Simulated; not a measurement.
Reactions of C2H12N2O2Si2 (`CO[SiH](N)[SiH](N)OC`).

Computed with an electronic-structure code on PBE0-D4/def2-TZVP structures; ΔE is electronic, products minus reactants. CCSD(T)/CBS is the MP2 limit (def2-TZVPP, def2-QZVPP) plus CCSD(T) − MP2 in def2-TZVPP, frozen cores. This one scheme is used for every species. DFT in def2-TZVPP. B3LYP here is the variant with VWN-RPA as its local correlation; programs differ in this. One conformer a species, not always the lowest.

```csv
reaction,CCSD(T)/CBS(def2) (kJ/mol)
`CO[Si@@H](N)[Si@@H](N)OC` + SiH₄ → `CO[SiH](N)[SiH3]` + `CO[SiH2]N`,?
`CO[Si@@H](N)[Si@@H](N)OC` + H–F → `CO[Si@@H](N)[Si@H](N)F` + CH₃OH,-52
`CO[Si@@H](N)[Si@@H](N)OC` + NH₃ → `CO[SiH](N)N` + `CO[SiH2]N`,-95
`CO[Si@@H](N)[Si@@H](N)OC` + silanol → `CO[SiH](N)O[SiH3]` + `CO[SiH2]N`,-163
`CO[Si@@H](N)[Si@@H](N)OC` → `CO[SiH2]N` + `CO[Si]N`,102
```

(1) Fill in the missing values. (An estimate is asked.)

Largest T1 diagnostic: 0.013, for `CO[Si]N`.

Answers

(1) Computed: `CO[Si@@H](N)[Si@@H](N)OC` + SiH₄ → `CO[SiH](N)[SiH3]` + `CO[SiH2]N`: -15.3 kJ/mol.

Wall-clock times of runs on species here: PBE0-D4/def2-TZVP vibrational analysis (7 runs), 1.2 s to 3.7 min each. They ran on 2 to 4 threads of AMD EPYC 7R13 or Arm Neoverse V2 (where recorded), plus one NVIDIA H100 GPU for one of the runs. Some shared hosts and GPUs; development build.
